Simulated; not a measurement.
Nudged elastic band run: AlCl₂H₃O

Input file:

```yaml
crystal:
  periodic: [false, false, false]
  atoms:
    - { symbol: Al, position_ang: [0.074597, 0.019787, 0.122753] }
    - { symbol: H, position_ang: [0.024012, 0.708996, 1.538802] }
    - { symbol: Cl, position_ang: [1.827268, 0.222731, -1.059264] }
    - { symbol: Cl, position_ang: [-1.761472, -0.15241, -0.97913] }
    - { symbol: O, position_ang: [0.106167, -1.900434, 0.678682] }
    - { symbol: H, position_ang: [-0.617013, -2.389982, 0.243126] }
    - { symbol: H, position_ang: [0.017741, -2.033787, 1.63903] }
basis:
  gaussian: { orbitals: "6-31G*" }
hamiltonian:
  xc: b3lyp
  dispersion: d4
neb:
  order_check: false
  images: 7
  f_tol: 0.03
  max_iterations: 60
  final_atoms:
    - { symbol: Al, position_ang: [0.04688415, -0.7157455, -0.48717605] }
    - { symbol: H, position_ang: [-0.0053056, 0.29289601, 2.0793676] }
    - { symbol: Cl, position_ang: [1.81429031, 0.34154799, -0.82951153] }
    - { symbol: Cl, position_ang: [-1.79880151, 0.22207447, -0.83710209] }
    - { symbol: O, position_ang: [0.15250014, -2.3487832, -0.03821302] }
    - { symbol: H, position_ang: [-0.6415332, -2.88377135, 0.08703725] }
    - { symbol: H, position_ang: [0.10326571, -0.43331742, 2.20959684] }
  initial_path:
    images:
      - { positions_ang: [[0.074597, 0.019787, 0.122753], [0.024012, 0.708996, 1.538802], [1.827268, 0.222731, -1.059264], [-1.761472, -0.15241, -0.97913], [0.106167, -1.900434, 0.678682], [-0.617013, -2.389982, 0.243126], [0.017741, -2.033787, 1.63903]] }
      - { positions_ang: [[0.05243709, 0.01579288, 0.09405649], [0.01995294, 0.52765444, 1.63353542], [1.84648212, 0.17740959, -1.07661918], [-1.81052489, -0.11687311, -1.00562535], [0.10624985, -1.91874286, 0.66942973], [-0.57253504, -2.43223366, 0.18870611], [0.02923792, -1.77810628, 1.68051577]] }
      - { positions_ang: [[0.03027719, 0.01179876, 0.06535997], [0.01589388, 0.34631288, 1.72826885], [1.86569625, 0.13208817, -1.09397436], [-1.85957778, -0.08133622, -1.03212071], [0.10633271, -1.93705172, 0.66017747], [-0.52805708, -2.47448532, 0.13428623], [0.04073483, -1.52242556, 1.72200155]] }
      - { positions_ang: [[0.00811728, 0.00780465, 0.03666346], [0.01183483, 0.16497132, 1.82300227], [1.88491037, 0.08676676, -1.11132954], [-1.90863067, -0.04579933, -1.05861606], [0.10641556, -1.95536057, 0.6509252], [-0.48357912, -2.51673698, 0.07986634], [0.05223175, -1.26674483, 1.76348732]] }
      - { positions_ang: [[-0.01404262, 0.00381053, 0.00796694], [0.00777577, -0.01637025, 1.9177357], [1.90412449, 0.04144535, -1.12868471], [-1.95768356, -0.01026244, -1.08511141], [0.10649842, -1.97366943, 0.64167294], [-0.43910116, -2.55898865, 0.02544645], [0.06372866, -1.01106411, 1.80497309]] }
      - { positions_ang: [[0.00118907, -0.17607848, -0.11581881], [0.00450543, 0.06094632, 1.95814367], [1.88166595, 0.11647101, -1.05389142], [-1.91796305, 0.04782178, -1.02310908], [0.11799885, -2.06744787, 0.47170145], [-0.48970917, -2.64018432, 0.04084415], [0.07361293, -0.86662744, 1.90612903]] }
      - { positions_ang: [[0.01642076, -0.35596748, -0.23960455], [0.00123508, 0.13826288, 1.99855165], [1.8592074, 0.19149667, -0.97909812], [-1.87824253, 0.10590601, -0.96110675], [0.12949928, -2.16122632, 0.30172996], [-0.54031718, -2.72138, 0.05624185], [0.08349719, -0.72219077, 2.00728497]] }
      - { positions_ang: [[0.03165246, -0.53585649, -0.3633903], [-0.00203526, 0.21557945, 2.03895962], [1.83674886, 0.26652233, -0.90430483], [-1.83852202, 0.16399024, -0.89910442], [0.14099971, -2.25500476, 0.13175847], [-0.59092519, -2.80257567, 0.07163955], [0.09338145, -0.57775409, 2.1084409]] }
      - { positions_ang: [[0.04688415, -0.7157455, -0.48717605], [-0.0053056, 0.29289601, 2.0793676], [1.81429031, 0.34154799, -0.82951153], [-1.79880151, 0.22207447, -0.83710209], [0.15250014, -2.3487832, -0.03821302], [-0.6415332, -2.88377135, 0.08703725], [0.10326571, -0.43331742, 2.20959684]] }
```

Command:

```bash
$ dft run input.yaml --threads 1 --pin off --max-ram 2048MiB --backend cpu --events-out ev --progress --plain --runs-dir out
```

Output, in part (warnings, iteration lines, the closing report on the highest movable image, with atoms numbered from 0):

```
NEB end point (image 0): max|allowed force component| = 2.206e-2 eV/Å (the criterion of neb.relax_end_points is 1.000e-2)
NEB end point (image 8): max|allowed force component| = 2.609e-2 eV/Å (the criterion of neb.relax_end_points is 1.000e-2)
NEB iter   1: max|band force component| = 5.493e0 eV/Å  barrier→ = 2.5420 eV  barrier← = 2.6112 eV  Δτ_max = 0.2000 Å  (225 SCF iters)
NEB iter   2: max|band force component| = 2.203e0 eV/Å  barrier→ = 1.2641 eV  barrier← = 1.3333 eV  Δτ_max = 0.2000 Å  (191 SCF iters)
NEB iter   3: max|band force component| = 2.465e0 eV/Å  barrier→ = 0.9685 eV  barrier← = 1.0377 eV  Δτ_max = 0.0990 Å  (188 SCF iters)
NEB iter   4: max|band force component| = 8.622e-1 eV/Å  barrier→ = 0.8999 eV  barrier← = 0.9691 eV  CI = image 4  Δτ_max = 0.1136 Å  (186 SCF iters)
NEB iter   5: max|band force component| = 3.453e-1 eV/Å  barrier→ = 0.9595 eV  barrier← = 1.0286 eV  CI = image 4  Δτ_max = 0.0588 Å  (188 SCF iters)
NEB iter   6: max|band force component| = 2.457e-1 eV/Å  barrier→ = 0.9561 eV  barrier← = 1.0253 eV  CI = image 4  Δτ_max = 0.0242 Å  (188 SCF iters)
NEB iter   7: max|band force component| = 6.313e-2 eV/Å  barrier→ = 0.9548 eV  barrier← = 1.0239 eV  CI = image 4  Δτ_max = 0.0114 Å  (181 SCF iters)
NEB iter   8: max|band force component| = 8.146e-2 eV/Å  barrier→ = 0.9546 eV  barrier← = 1.0238 eV  CI = image 4  Δτ_max = 0.0057 Å  (163 SCF iters)
NEB iter   9: max|band force component| = 2.094e-2 eV/Å  barrier→ = 0.9545 eV  barrier← = 1.0236 eV  CI = image 4  Δτ_max = 0.0000 Å  (335 SCF iters)
Total energy: -33741.84621726 eV, -1239.9899774394 hartree
Atom 0 at     0.064804    -0.297511    -0.110226 Å, force    -0.002306    -0.005877     0.007475 eV/Å
Atom 1 at     0.026875    -0.065503     1.627805 Å, force     0.002540    -0.003345    -0.007309 eV/Å
Atom 2 at     1.838933     0.412500    -0.971064 Å, force     0.000916     0.000547     0.000124 eV/Å
Atom 3 at    -1.801307     0.139156    -0.984385 Å, force    -0.004249     0.001020    -0.000020 eV/Å
Atom 4 at     0.138687    -1.995579     0.602035 Å, force     0.019229    -0.008044     0.000925 eV/Å
Atom 5 at    -0.617309    -2.602162     0.521592 Å, force    -0.008812     0.007644    -0.004770 eV/Å
Atom 6 at     0.020617    -1.115999     1.498242 Å, force    -0.007319     0.008055     0.003576 eV/Å
Dipole moment:    -0.254853    -0.494546     0.397812 e Å
```

The run converged. A vibrational analysis at the climbing image gives one clearly imaginary mode, 1360i cm⁻¹: a first-order saddle point. The orbitals stay closed-shell, which can raise the energy where a bond breaks towards radicals; this wasn't checked here.

Final band (atoms are numbered from 1 in the order of the input):

```json
{"image": "0", "path coordinate (Å)": "0.00", "energy (kJ/mol)": "0.0", "Al1–H2 (Å)": "1.58", "O5–H7 (Å)": "0.97", "H2–H7 (Å)": "2.74"}
{"image": "1", "path coordinate (Å)": "0.36", "energy (kJ/mol)": "4.2", "Al1–H2 (Å)": "1.58", "O5–H7 (Å)": "0.97", "H2–H7 (Å)": "2.35"}
{"image": "2", "path coordinate (Å)": "0.72", "energy (kJ/mol)": "18.7", "Al1–H2 (Å)": "1.59", "O5–H7 (Å)": "0.98", "H2–H7 (Å)": "1.92"}
{"image": "3", "path coordinate (Å)": "1.09", "energy (kJ/mol)": "50.5", "Al1–H2 (Å)": "1.64", "O5–H7 (Å)": "1.02", "H2–H7 (Å)": "1.48"}
{"image": "4", "path coordinate (Å)": "1.45", "energy (kJ/mol)": "92.1", "Al1–H2 (Å)": "1.75", "O5–H7 (Å)": "1.26", "H2–H7 (Å)": "1.06"}
{"image": "5", "path coordinate (Å)": "1.86", "energy (kJ/mol)": "40.1", "Al1–H2 (Å)": "1.97", "O5–H7 (Å)": "1.70", "H2–H7 (Å)": "0.80"}
{"image": "6", "path coordinate (Å)": "2.27", "energy (kJ/mol)": "4.3", "Al1–H2 (Å)": "2.27", "O5–H7 (Å)": "2.13", "H2–H7 (Å)": "0.75"}
{"image": "7", "path coordinate (Å)": "2.68", "energy (kJ/mol)": "-5.3", "Al1–H2 (Å)": "2.55", "O5–H7 (Å)": "2.54", "H2–H7 (Å)": "0.75"}
{"image": "8", "path coordinate (Å)": "3.09", "energy (kJ/mol)": "-6.7", "Al1–H2 (Å)": "2.76", "O5–H7 (Å)": "2.95", "H2–H7 (Å)": "0.75"}
```

The run took 4.2 min on 1 thread of Arm Neoverse V1, on a shared host, peak memory 0.16 GiB.
